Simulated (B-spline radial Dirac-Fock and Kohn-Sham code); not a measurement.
## Neutral protactinium: differential elastic cross section for electrons at 402 eV

Method: relativistic (Dirac) partial waves in the static field of the Dirac-Fock atom with Furness-McCarthy exchange, without polarisation or absorption potentials. Computed with a radial atomic solver.

Input file task.json (cfg lists n, l and occupation; rrms is the nuclear radius in fm):

```json
{"items": [{
  "Z": 91,
  "q": 0,
  "cfg": [[1, 0, 2], [2, 0, 2], [2, 1, 6], [3, 0, 2], [3, 1, 6], [3, 2, 10], [4, 0, 2], [4, 1, 6], [4, 2, 10], [4, 3, 14], [5, 0, 2], [5, 1, 6], [5, 2, 10], [5, 3, 2], [6, 0, 2], [6, 1, 6], [6, 2, 1], [7, 0, 2]],
  "A": 231,
  "rrms": 5.6995,
  "do": "elastic",
  "energies": [[402.0, 0]],
  "theta": [0, 10, 20, 30, 40, 50, 60, 70, 80, 90, 100, 110, 120, 130, 140, 150, 160, 170, 180]
}]}
```

Run with: `python xray2_run.py task.json out`

```tsv
θ (°)	dσ/dΩ (a₀²/sr)	Sherman function
0	304	0.000
10	38.2	0.002
20	8.58	0.025
30	2.67	0.017
40	0.400	-0.198
50	1.13	-0.011
60	1.35	0.071
70	0.435	0.204
80	0.0174	-0.934
90	0.441	-0.232
100	0.632	-0.165
110	0.256	-0.194
120	0.00517	0.496
130	0.138	0.162
140	0.173	0.082
150	0.0261	-0.155
160	0.279	-0.059
170	1.04	-0.014
180	1.48	0.000
```

The total elastic cross section is 23.1 a₀², the first transport cross section 4.58 a₀² and the second, weighted with (3/2) sin²θ, 6.81 a₀². The mean deflection is ⟨1 − cos θ⟩ = 0.198, and 7.9 % of the collisions scatter beyond 90°.

On this grid of angles the cross section has minima near 40°, 80°, 120°, 150°, from interference among the few low partial waves with large phase shifts.
